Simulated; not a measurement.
The program was given this input:
Input:
```yaml
crystal:
  periodic: [false, false, false]
  atoms:
    - {symbol: Se, position_ang: [0.04717171, 0.00301603, 1.16094924]}
    - {symbol: I, position_ang: [0.98759272, -1.67735908, -0.40876752]}
    - {symbol: I, position_ang: [-1.01785382, 1.67542427, -0.33599237]}
basis:
  gaussian:
    orbitals: def2-SVPD
hamiltonian:
  xc: b3lyp
```

Problem. What does this run give for the total energy, number of basis functions?

Solution. 
The total energy comes out as -2996.9126 Eh and the number of basis functions comes out as 111.
